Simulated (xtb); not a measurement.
xtb input (GFN2-xTB):

```bash
xtb mol.xyz --gfn 2 --sp --chrg -1 --uhf 0
```
mol.xyz:
```
5

Si     0.15048973     0.05647721     0.00054256
O     -0.12839536     1.58068075    -0.01961932
O      1.40525273    -0.83930368     0.02113934
O     -1.29020102    -0.81922526    -0.00071148
H     -2.00010701    -0.16789537    -0.01406420
```

Output:

```
           -------------------------------------------------
          |                Calculation Setup                |
           -------------------------------------------------

           -------------------------------------------------
          |                 G F N 2 - x T B                 |
           -------------------------------------------------

        Reference                      10.1021/acs.jctc.8b01176
      * Hamiltonian:
        H0-scaling (s, p, d)           1.850000    2.230000    2.230000
        zeta-weighting                 0.500000
      * Dispersion:
        s8                             2.700000
        a1                             0.520000
        a2                             5.000000
        s9                             5.000000
      * Repulsion:
        kExp                           1.500000    1.000000
        rExp                           1.000000
      * Coulomb:
        alpha                          2.000000
        third order                    shell-resolved
        anisotropic                    true
        a3                             3.000000
        a5                             4.000000
        cn-shift                       1.200000
        cn-exp                         4.000000
        max-rad                        5.000000

          ...................................................
          :                      SETUP                      :
          :.................................................:
          :  # basis functions                  23          :
          :  # atomic orbitals                  22          :
          :  # shells                           10          :
          :  # electrons                        24          :
          :  max. iterations                   250          :
          :  Hamiltonian                  GFN2-xTB          :
          :  restarted?                      false          :
          :  GBSA solvation                  false          :
          :  PC potential                    false          :
          :  electronic temp.          300.0000000     K    :
          :  accuracy                    1.0000000          :
          :  -> integral cutoff          0.2500000E+02      :
          :  -> integral neglect         0.1000000E-07      :
          :  -> SCF convergence          0.1000000E-05 Eh   :
          :  -> wf. convergence          0.1000000E-03 e    :
          :  Broyden damping             0.4000000          :
          :  net charge                         -1          :
          :  unpaired electrons                  0          :
          ...................................................

 iter      E             dE          RMSdq      gap      omega  full diag
   1    -14.8421198 -0.148421E+02  0.143E+01    7.56       0.0  T
   2    -14.8743234 -0.322035E-01  0.102E+01    6.43       1.0  T
   3    -14.8714851  0.283830E-02  0.262E+00    6.64       1.0  T
   4    -14.8722658 -0.780712E-03  0.232E+00    6.02       1.0  T
   5    -14.8791160 -0.685019E-02  0.512E-01    6.65       1.0  T
   6    -14.8801966 -0.108069E-02  0.188E-01    6.51       1.0  T
   7    -14.8801246  0.720234E-04  0.145E-01    6.55       1.0  T
   8    -14.8802016 -0.770134E-04  0.175E-02    6.51       2.5  T
   9    -14.8802020 -0.311404E-06  0.653E-03    6.50       6.9  T
  10    -14.8802019  0.542289E-08  0.633E-03    6.51       7.1  T
  11    -14.8802020 -0.809634E-07  0.239E-03    6.51      18.7  T
  12    -14.8802021 -0.252298E-07  0.343E-04    6.50     130.4  T
  13    -14.8802021 -0.321828E-09  0.155E-04    6.50     289.1  T

   *** convergence criteria satisfied after 13 iterations ***

         #    Occupation            Energy/Eh            Energy/eV
      -------------------------------------------------------------
         1        2.0000           -0.5352338             -14.5645
       ...           ...                  ...                  ...
         6        2.0000           -0.2676804              -7.2840
         7        2.0000           -0.2632389              -7.1631
         8        2.0000           -0.2262706              -6.1571
         9        2.0000           -0.2135037              -5.8097
        10        2.0000           -0.1964862              -5.3467
        11        2.0000           -0.1961431              -5.3373
        12        2.0000           -0.1849436              -5.0326 (HOMO)
        13                          0.0540963               1.4720 (LUMO)
        14                          0.1126484               3.0653
        15                          0.2121924               5.7741
        16                          0.2784362               7.5766
        17                          0.3036726               8.2634
       ...                                ...                  ...
        22                          1.2928890              35.1813
      -------------------------------------------------------------
                  HL-Gap            0.2390399 Eh            6.5046 eV
             Fermi-level           -0.0654236 Eh           -1.7803 eV

 SCC (total)                   0 d,  0 h,  0 min,  0.007 sec
 SCC setup                      ...        0 min,  0.000 sec (  2.382%)
 Dispersion                     ...        0 min,  0.000 sec (  0.832%)
 classical contributions        ...        0 min,  0.000 sec (  0.395%)
 integral evaluation            ...        0 min,  0.001 sec ( 12.878%)
 iterations                     ...        0 min,  0.005 sec ( 62.344%)
 molecular gradient             ...        0 min,  0.001 sec ( 18.834%)
 printout                       ...        0 min,  0.000 sec (  2.036%)

         :::::::::::::::::::::::::::::::::::::::::::::::::::::
         ::                     SUMMARY                     ::
         :::::::::::::::::::::::::::::::::::::::::::::::::::::
         :: total energy             -14.803159410749 Eh    ::
         :: gradient norm              0.032955960484 Eh/a0 ::
         :: HOMO-LUMO gap              6.504606553693 eV    ::
         ::.................................................::
         :: SCC energy               -14.880201873389 Eh    ::
         :: -> isotropic ES            0.245626229813 Eh    ::
         :: -> anisotropic ES          0.013488160389 Eh    ::
         :: -> anisotropic XC         -0.013492055144 Eh    ::
         :: -> dispersion             -0.002699703590 Eh    ::
         :: repulsion energy           0.077042462641 Eh    ::
         :: add. restraining           0.000000000000 Eh    ::
         :: total charge              -1.000000000000 e     ::
         :::::::::::::::::::::::::::::::::::::::::::::::::::::

           -------------------------------------------------
          |                Property Printout                |
           -------------------------------------------------

    * Orbital Energies and Occupations

         #    Occupation            Energy/Eh            Energy/eV
      -------------------------------------------------------------
         1        2.0000           -0.5352338             -14.5645
         2        2.0000           -0.4610370             -12.5455
         3        2.0000           -0.4044245             -11.0050
         4        2.0000           -0.3640624              -9.9066
         5        2.0000           -0.3258588              -8.8671
         6        2.0000           -0.2676804              -7.2840
         7        2.0000           -0.2632389              -7.1631
         8        2.0000           -0.2262706              -6.1571
         9        2.0000           -0.2135037              -5.8097
        10        2.0000           -0.1964862              -5.3467
        11        2.0000           -0.1961431              -5.3373
Note: The following floating-point exceptions are signalling: IEEE_DENORMAL
normal termination of xtb
        12        2.0000           -0.1849436              -5.0326 (HOMO)
        13                          0.0540963               1.4720 (LUMO)
        14                          0.1126484               3.0653
        15                          0.2121924               5.7741
        16                          0.2784362               7.5766
        17                          0.3036726               8.2634
        18                          0.3506774               9.5424
        19                          0.3533093               9.6140
        20                          0.7476919              20.3457
        21                          1.0808490              29.4114
        22                          1.2928890              35.1813
      -------------------------------------------------------------
                  HL-Gap            0.2390399 Eh            6.5046 eV
             Fermi-level           -0.0654236 Eh           -1.7803 eV

     #   Z          covCN         q      C6AA      α(0)
     1  14 Si       2.329     0.504   176.912    28.792
     2   8 O        0.771    -0.597    26.103     6.848
     3   8 O        0.771    -0.570    25.442     6.760
     4   8 O        1.572    -0.576    24.649     6.699
     5   1 H        0.824     0.239     0.932     1.514

 Mol. C6AA /au·bohr⁶  :        821.904327
 Mol. C8AA /au·bohr⁸  :      32211.671179
 Mol. α(0) /au        :         50.613461

Wiberg/Mayer (AO) data.
largest (>0.10) Wiberg bond orders for each atom

 ---------------------------------------------------------------------------
     #   Z sym  total        # sym  WBO       # sym  WBO       # sym  WBO
 ---------------------------------------------------------------------------
     1  14 Si   4.677 --     3 O    1.892     2 O    1.854     4 O    0.931
     2   8 O    2.016 --     1 Si   1.854
     3   8 O    2.042 --     1 Si   1.892
     4   8 O    1.999 --     5 H    0.937     1 Si   0.931
     5   1 H    0.943 --     4 O    0.937
 ---------------------------------------------------------------------------

Topologies differ in total number of bonds
Writing topology from bond orders to xtbtopo.mol

molecular dipole:
                 x           y           z       tot (Debye)
 q only:       -0.726      -0.011      -0.006
   full:       -1.333      -0.165      -0.009       3.413
molecular quadrupole (traceless):
                xx          xy          yy          xz          yz          zz
 q only:        0.039       1.443      -6.104      -0.065       0.155       6.065
  q+dip:        0.200       0.898      -6.924      -0.063       0.168       6.724
   full:        0.274       2.458      -9.156      -0.098       0.232       8.882

           -------------------------------------------------
          | TOTAL ENERGY              -14.803159410749 Eh   |
          | GRADIENT NORM               0.032955960484 Eh/α |
          | HOMO-LUMO GAP               6.504606553693 eV   |
           -------------------------------------------------

------------------------------------------------------------------------
------------------------------------------------------------------------
 total:
 SCF:
```
